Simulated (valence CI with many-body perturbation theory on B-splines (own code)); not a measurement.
# Fr⁴⁺: electric-dipole lines

Method: configuration interaction combined with many-body perturbation theory (CI+MBPT): five valence electrons over a frozen Dirac-Fock core [Xe] 4f14 5d10, radial functions for each j: 11 s, 11 p, 10 d, 8 f, 5 g, 2 h, with the one-electron correlation potential Σ1 (screened to all orders), the two-electron term Σ2, the three-electron term Σ3, Breit, model QED; selected single and double excitations, second order for the rest, scaled by the run's own slope (own B-spline code, finite nucleus).

No measured levels were compared; by estimate levels hold to about 250 cm⁻¹ or 0.2 % of their energy and the worst to 1 %, as in measured heavy ions of charge 2 to 7; those with d or f electrons hold less well. Among the levels kept, up to 2000 cm⁻¹ of a level comes from second order outside the variational space, and about a tenth of that is noise between levels of different J, which matters for small intervals. The list stops below the first excitations out of the core.

Lines 51 to 100 of 598 in falling wavelength, among levels below 38.654 eV, chosen from the strongest by gf and those to the six lowest levels. Wavelengths and rates use the calculated energies, so an error of 300 cm⁻¹ moves a line at 3537 Å by 1.1 % and its rate by three times that or more. Electric multipoles are in the length gauge, E1 and E2 with the static RPA response of the core. Weak lines are less certain than strong ones. Lines between different terms over intervals too small for the method are left out, as are lines whose strength nearly cancels. Where a level lies close to another of its J and parity, the split of strength between their lines is uncertain. The highest levels of a list are the least certain.

Levels are named by their leading jj configuration (3d3/2^4 stands for four electrons in 3d with j = 3/2), which in mixed levels can hold well under half, so a name can repeat and another be missing. Letters in brackets count levels of one name in rising energy.

```
λ vac (Å)                               Upper                               Lower   A (s⁻¹)  log gf  Branch %
     3537  (5f7/2 6s^2 6p1/2 6p3/2) J=5/2 [b]  (6s^2 6p1/2 6p3/2 6d5/2) J=5/2 [a]  6.12e+06   -1.16      27.3
     3500      (6s^2 6p1/2 6p3/2 7p1/2) J=1/2         (6s^2 6p1/2 6p3/2 7s) J=1/2  1.73e+07   -1.20       1.3
     3422      (6s^2 6p1/2 6p3/2 7p1/2) J=5/2     (6s^2 6p1/2 6p3/2 7s) J=3/2 [c]  3.89e+07   -0.39       3.0
     3370          (6s^2 6p3/2^2 7p1/2) J=3/2      (6s^2 6p3/2^2 6d5/2) J=3/2 [b]  1.33e+07   -1.04       1.0
     3336          (6s^2 6p3/2^2 7p1/2) J=5/2      (6s^2 6p3/2^2 6d5/2) J=3/2 [b]  3.18e+07   -0.50       2.4
     3281          (6s^2 6p3/2^2 7p1/2) J=5/2      (6s^2 6p3/2^2 6d5/2) J=5/2 [b]  9.33e+06   -1.04       0.7
     3273  (6s^2 6p1/2 6p3/2 7p1/2) J=3/2 [a]         (6s^2 6p1/2 6p3/2 7s) J=1/2  3.28e+07   -0.68       2.6
     3262          (6s^2 6p1/2^2 7p1/2) J=1/2          (6s 6p1/2^2 6p3/2^2) J=1/2  3.95e+07   -0.90       3.2
     3255          (6s^2 6p1/2^2 8d3/2) J=3/2          (6s^2 6p1/2^2 8p1/2) J=1/2  2.60e+08    0.22       7.7
     3251      (6s^2 6p1/2 6p3/2 7p1/2) J=5/2            (6s 6p1/2 6p3/2^3) J=5/2  1.32e+07   -0.90       1.0
     3248  (5f5/2 6s^2 6p1/2 6p3/2) J=5/2 [a]          (6s 6p1/2^2 6p3/2^2) J=3/2  8.94e+06   -1.07      55.4
     3121          (6s^2 6p3/2^2 7p3/2) J=1/2             (6s^2 6p3/2^2 7s) J=1/2  4.68e+07   -0.86       2.5
     3089  (6s^2 6p1/2 6p3/2 7p1/2) J=3/2 [a]     (6s^2 6p1/2 6p3/2 7s) J=3/2 [b]  1.59e+07   -1.04       1.2
     3061  (6s^2 6p1/2 6p3/2 7p1/2) J=3/2 [a]         (6s^2 6p1/2 6p3/2 7s) J=5/2  1.72e+07   -1.01       1.4
     3025          (5g7/2 6s^2 6p1/2^2) J=7/2  (6s^2 6p1/2 6p3/2 7p3/2) J=5/2 [b]  1.73e+07   -0.72       0.6
     3013          (5f5/2 6s^2 6p3/2^2) J=7/2            (6s 6p1/2 6p3/2^3) J=5/2  8.07e+06   -1.06      28.5
     3012  (6s^2 6p1/2 6p3/2 7p1/2) J=3/2 [b]     (6s^2 6p1/2 6p3/2 7s) J=3/2 [c]  1.31e+07   -1.15       1.2
     2935          (5f7/2 6s^2 6p3/2^2) J=5/2            (6s 6p1/2 6p3/2^3) J=3/2  1.12e+07   -1.06       2.4
     2833  (6s^2 6p1/2 6p3/2 7p1/2) J=3/2 [a]  (6s^2 6p1/2 6p3/2 6d5/2) J=5/2 [b]  1.62e+07   -1.11       1.3
     2832          (6s^2 6p3/2^2 7p1/2) J=5/2      (6s^2 6p3/2^2 6d3/2) J=3/2 [b]  3.49e+07   -0.60       2.6
     2766      (6s^2 6p1/2 6p3/2 7p1/2) J=1/2     (6s^2 6p1/2 6p3/2 7s) J=3/2 [a]  1.19e+08   -0.56       9.1
     2752          (6s^2 6p3/2^2 7p1/2) J=3/2             (6s^2 6p3/2^2 7s) J=5/2  9.73e+07   -0.35       7.0
     2729          (6s^2 6p3/2^2 7p1/2) J=5/2             (6s^2 6p3/2^2 7s) J=5/2  6.94e+07   -0.33       5.2
     2719      (6s^2 6p1/2 6p3/2 7p1/2) J=5/2     (6s^2 6p1/2 6p3/2 7s) J=3/2 [b]  3.40e+07   -0.65       2.6
     2699      (6s^2 6p1/2 6p3/2 7p1/2) J=1/2  (6s^2 6p1/2 6p3/2 6d3/2) J=3/2 [b]  1.20e+08   -0.58       9.1
     2697      (6s^2 6p1/2 6p3/2 7p1/2) J=5/2         (6s^2 6p1/2 6p3/2 7s) J=5/2  1.40e+08   -0.04      10.9
     2678          (6s^2 6p1/2^2 7p1/2) J=1/2             (6s^2 6p1/2^2 7s) J=1/2  2.66e+08   -0.24      21.4
     2649          (5g9/2 6s^2 6p1/2^2) J=9/2      (6s^2 6p1/2 6p3/2 7p3/2) J=7/2  2.20e+07   -0.64       0.9
     2623  (6s^2 6p1/2 6p3/2 7p1/2) J=3/2 [a]     (6s^2 6p1/2 6p3/2 7s) J=3/2 [a]  1.38e+08   -0.25      10.8
     2570          (6s^2 6p3/2^2 7p1/2) J=1/2             (6s^2 6p3/2^2 7s) J=1/2  2.08e+08   -0.39      11.7
     2562  (6s^2 6p1/2 6p3/2 7p1/2) J=3/2 [a]  (6s^2 6p1/2 6p3/2 6d3/2) J=3/2 [b]  3.62e+07   -0.85       2.8
     2556          (6s^2 6p3/2^2 7p3/2) J=1/2      (6s^2 6p3/2^2 6d5/2) J=3/2 [b]  3.54e+07   -1.16       1.9
     2533  (6s^2 6p1/2 6p3/2 7p3/2) J=1/2 [b]            (6s 6p1/2 6p3/2^3) J=1/2  6.12e+07   -0.93       3.9
     2518      (6s^2 6p1/2 6p3/2 7p1/2) J=5/2  (6s^2 6p1/2 6p3/2 6d5/2) J=5/2 [b]  1.63e+07   -1.03       1.3
     2502          (6s^2 6p3/2^2 7p3/2) J=5/2      (6s^2 6p3/2^2 6d5/2) J=3/2 [b]  2.93e+07   -0.78       1.2
     2454  (6s^2 6p1/2 6p3/2 7p1/2) J=3/2 [b]     (6s^2 6p1/2 6p3/2 7s) J=3/2 [b]  3.28e+07   -0.93       2.9
     2448      (6s^2 6p1/2 6p3/2 7p1/2) J=5/2  (6s^2 6p1/2 6p3/2 6d5/2) J=7/2 [b]  2.14e+07   -0.94       1.7
     2445          (5f5/2 6s^2 6p3/2^2) J=3/2     (6s^2 6p1/2 6p3/2 7s) J=3/2 [b]  2.51e+07   -1.05       9.5
     2436  (6s^2 6p1/2 6p3/2 7p1/2) J=3/2 [b]         (6s^2 6p1/2 6p3/2 7s) J=5/2  1.84e+08   -0.18      16.5
     2434         (6s^2 6p1/2 6p3/2 8s) J=1/2  (6s^2 6p1/2 6p3/2 7p3/2) J=1/2 [b]  4.54e+07   -1.09       0.8
     2427          (5f5/2 6s^2 6p3/2^2) J=3/2         (6s^2 6p1/2 6p3/2 7s) J=5/2  5.03e+07   -0.75      19.0
     2382          (6s^2 6p1/2^2 8d3/2) J=3/2          (6s^2 6p1/2^2 6f5/2) J=5/2  2.16e+07   -1.13       0.6
     2382  (5f5/2 6s^2 6p1/2 6p3/2) J=5/2 [b]          (6s 6p1/2^2 6p3/2^2) J=3/2  1.62e+07   -1.08      38.4
     2362      (5f7/2 6s 6p1/2^2 6p3/2) J=9/2      (6s^2 6p1/2 6p3/2 7p3/2) J=7/2  9.14e+06   -1.12       3.9
     2357          (5f7/2 6s^2 6p3/2^2) J=5/2     (6s^2 6p1/2 6p3/2 7s) J=3/2 [c]  1.54e+07   -1.11       3.3
     2349      (6s^2 6p1/2 6p3/2 7d5/2) J=3/2  (6s^2 6p1/2 6p3/2 7p3/2) J=1/2 [b]  3.01e+07   -1.00       1.2
     2333          (6s^2 6p3/2^2 7p1/2) J=3/2      (6s^2 6p3/2^2 6d5/2) J=5/2 [a]  2.30e+08   -0.12      16.5
     2325          (6s^2 6p3/2^2 7p1/2) J=3/2      (6s^2 6p3/2^2 6d5/2) J=3/2 [a]  2.37e+07   -1.11       1.7
     2316          (6s^2 6p3/2^2 7p1/2) J=5/2      (6s^2 6p3/2^2 6d5/2) J=5/2 [a]  9.81e+07   -0.32       7.4
     2309  (6s^2 6p1/2 6p3/2 7p1/2) J=3/2 [a]      (6s^2 6p1/2 6p3/2 6d5/2) J=1/2  9.41e+07   -0.52       7.4
```

The calculation behind this took 12 min (wall time) on one thread of Intel Xeon at 2.3 GHz. The host was shared with other jobs, which can slow a run.
